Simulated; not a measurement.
Program: an electronic-structure code.

Input:

```yaml
crystal:
  periodic: [false, false, false]
  atoms:
    - { symbol: Ta, position_ang: [0.000616, 0.291182, 0.028243] }
    - { symbol: O, position_ang: [1.868953, 0.301969, 0.19373] }
    - { symbol: H, position_ang: [2.496498, 0.390064, 0.922917] }
    - { symbol: F, position_ang: [-0.249978, 0.674039, 1.873393] }
    - { symbol: F, position_ang: [0.050764, -0.114004, -1.819384] }
    - { symbol: F, position_ang: [-0.805672, 1.933673, -0.370871] }
    - { symbol: F, position_ang: [-0.930189, -1.312388, 0.317107] }
    - { symbol: H, position_ang: [1.160092, -2.927632, 0.795024] }
    - { symbol: H, position_ang: [1.889615, -2.729501, 0.713741] }
basis:
  gaussian: { orbitals: def2-SVP }
hamiltonian:
  xc: b3lyp
  dispersion: d4
neb:
  order_check: false
  images: 5
  f_tol: 0.05
  max_iterations: 8
  final_atoms:
    - { symbol: Ta, position_ang: [-0.20394141, -0.41115543, 0.14754626] }
    - { symbol: O, position_ang: [2.06474478, -0.3042318, 0.37991379] }
    - { symbol: H, position_ang: [2.4534149, 0.57470223, 0.51961589] }
    - { symbol: F, position_ang: [-0.28690404, -0.2941833, 2.039617] }
    - { symbol: F, position_ang: [0.05118875, -0.78993617, -1.68652847] }
    - { symbol: F, position_ang: [0.36602978, 1.40202966, -0.03061401] }
    - { symbol: F, position_ang: [-2.04908642, -0.67100784, 0.02246388] }
    - { symbol: H, position_ang: [0.49479078, -2.01817187, 0.43239156] }
  initial_path: idpp
```

Run as:

```bash
$ dft run input.yaml --threads 4 --pin off --max-ram 5120MiB --backend cpu --events-out ev --progress --plain --runs-dir out
```

Q: Does this input run?

A: The input was rejected before any iteration.

```
Error: invalid value for `neb.final_atoms`: lists 8 atoms but crystal.atoms has 9 — the final endpoint must contain the same atoms in the same order
```

Run time: the B3LYP-D4/def2-SVP path search behind this (9 atoms in its input) lasted 0.03 s of wall time on 4 threads of Arm Neoverse V1. The host was shared with other jobs. The program was a development build.
